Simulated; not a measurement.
The numbers below are computed, except where a source is named.
Lr15+, 88 electrons, occupied as [Xe] 4f14 5d9 5f8 6s2 6f1 (not the ground configuration).

Code: a radial shooting solver on a logarithmic mesh with Libxc functionals. Model: Dirac Kohn-Sham, LDA (Slater exchange, Perdew-Wang correlation), spin-unpolarised, spherical densities, finite nucleus; open shells are shared between the two j in proportion to 2j + 1; Fermi nuclear charge, rms radius 5.95 fm (estimated from 0.836 A^(1/3) + 0.57 fm).

Energy parts (hartree):
| part | energy |
|---|---|
| total | -37627.9013 |
| kinetic | 49523.3976 |
| electron-nucleus | -99367.1232 |
| Hartree | 12778.7245 |
| exchange-correlation | -562.9002 |

Orbitals (lengths in bohr, moments of r in powers of bohr; <r^-3> diverges for s and p1/2):
orbital      occ.  eigenvalue (hartree)       <r^4>      <r>  <r^-3>  small-component weight
1s1/2           2             -5639.550   1.050e-07  0.01144       -                1.66e-01
2s1/2           2             -1111.113  0.00001334  0.04707       -                4.02e-02
2p1/2           2             -1078.467   7.279e-06  0.03734       -                4.06e-02
2p3/2           4             -827.7181  0.00001721  0.04919   53680                3.25e-02
3s1/2           2             -298.6538   0.0004745   0.1234       -                1.40e-02
3p1/2           2             -283.1628   0.0003912   0.1149       -                1.41e-02
3p3/2           4             -223.7007   0.0007287   0.1361   14010                1.16e-02
3d3/2           4             -199.2533   0.0004472   0.1165    2523                1.15e-02
3d5/2           6             -188.0972   0.0005289   0.1225    1801                1.10e-02
4s1/2           2             -89.10335    0.009117   0.2656       -                5.33e-03
4p1/2           2             -81.77664    0.008970   0.2619       -                5.24e-03
4p3/2           4             -65.38009     0.01548   0.3017    3940                4.30e-03
4d3/2           4             -53.81744     0.01518   0.2943   683.5                4.09e-03
4d5/2           6             -50.95566     0.01746   0.3055   472.3                3.88e-03
4f5/2           6             -35.71467     0.01549   0.2865   124.5                3.54e-03
4f7/2           8             -34.90345     0.01654   0.2917   114.6                3.45e-03
5s1/2           2             -29.30169      0.1382   0.5314       -                1.94e-03
5p1/2           2             -26.17419      0.1549   0.5437       -                1.84e-03
5p3/2           4             -21.65694      0.2610   0.6208    1089                1.49e-03
5d3/2         3.6             -17.00707      0.3535   0.6619   169.4                1.29e-03
5d5/2         5.4             -16.30975      0.4035   0.6848   115.8                1.22e-03
5f5/2     3.42857             -10.84579      0.7770   0.7885   23.08                8.91e-04
5f7/2     4.57143             -10.69902      0.8217   0.8003   21.14                8.68e-04
6s1/2           2             -12.22692       1.836    1.027       -                6.68e-04
6f5/2    0.428571              -5.86967       12.39    1.636   6.972                3.23e-04
6f7/2    0.571429              -5.82479       12.83    1.650   6.483                3.19e-04

The highest occupied level is 6f7/2 at -158.50 eV. The electron density at the nucleus is 1.567e+07 e/bohr^3. Summed over all electrons, <r^2> = 22.29 bohr^2, which gives a Langevin (diamagnetic) susceptibility term of -17.7 x 10^-6 cm^3/mol.

Run time: the calculation behind this took 0.18 s of wall time on one thread (processor not recorded).
